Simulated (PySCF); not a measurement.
The bridging unit E of a benzo-fused heterole is swapped. Isolated molecules, 0 K electronic values unless said otherwise. Strings in code marks are SMILES.

All values below come from PySCF 2.14.0 with ωB97X-D3(BJ)/def2-TZVP // PBE0-D3(BJ)/def2-SVP. Excitations are Tamm–Dancoff values on a coarser integration grid. The basis has no diffuse functions, so Rydberg states are missing or too high.

A: E = [Se] (`c1cc2c(cc1)[se]cc2`)
B: E = N(C) (`Cn1ccc2ccccc21`)
C: E = [SnH2] (`[CH]1=Cc2cccc[c]2[SnH2]1`)
D: E = C(=C) (`c12c(C=CC2=C)cccc1`)

A design calls for the highest brightest of the four lowest singlets (TDA) in this set. Which member fits?

B (6.74 eV); next is A (6.11 eV).
